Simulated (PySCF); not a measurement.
Shieldings and the share of exact exchange

Molecule: `N[SiH](N)C(=O)O`, CH₆N₂O₂Si.

Atoms are numbered as in `[NH2:1][SiH:2]([NH2:3])[C:4](=[O:5])[OH:6]`. Each H is labelled by its parent atom.

GIAO shieldings (ppm, equivalent atoms averaged) in PySCF 2.14.0 with density-fitted response routines on the PBE0-D3(BJ)/def2-SVP geometry, basis pcSseg-1, gas phase, non-relativistic:

| functional | exact exchange (%) | σ(N1/N3) | σ(Si2) | σ(O6) |
| --- | --- | --- | --- | --- |
| BLYP | 0 | 235.3 | 379.0 | 87.7 |
| BP86 | 0 | 237.8 | 385.4 | 89.9 |
| PBE | 0 | 238.4 | 385.7 | 89.4 |
| B3LYP | 20 | 240.0 | 389.9 | 97.9 |
| mPW1PW91 | 25 | 243.1 | 398.4 | 101.0 |
| BHandHLYP | 50 | 245.6 | 407.1 | 112.8 |
| HF | 100 | 253.1 | 439.1 | 135.6 |

(1) Fit each shielding as a line in the percentage of exact exchange.

(2) What does the line predict for PBE0 (25 %), and what does the run give?

Answers

(1) σ(N1/N3) = 237.4 + 0.16 x (rms 1.1 ppm); σ(Si2) = 382.5 + 0.55 x (rms 2.9 ppm); σ(O6) = 89.0 + 0.47 x (rms 0.7 ppm). The functionals also differ in their semilocal parts, which the line can't hold; Hartree–Fock has no correlation at all.

(2) σ(N1/N3): 241.4 predicted, 243.8 computed; σ(Si2): 396.2 predicted, 399.3 computed; σ(O6): 100.8 predicted, 101.7 computed ppm.

Time and hardware: 8 timed runs behind this (inputs of 12 atoms) needed 5.1 to 17 s of wall time each (median 9.4 s), on one thread of Arm Neoverse V1 or Arm Neoverse V2. Of these: HF/pcSseg-1 NMR shielding, 5.1 s; PBE/pcSseg-1 NMR shielding, 17 s. The times give a sense of scale, and aren't a controlled comparison. The hosts were shared, so the times are rough.
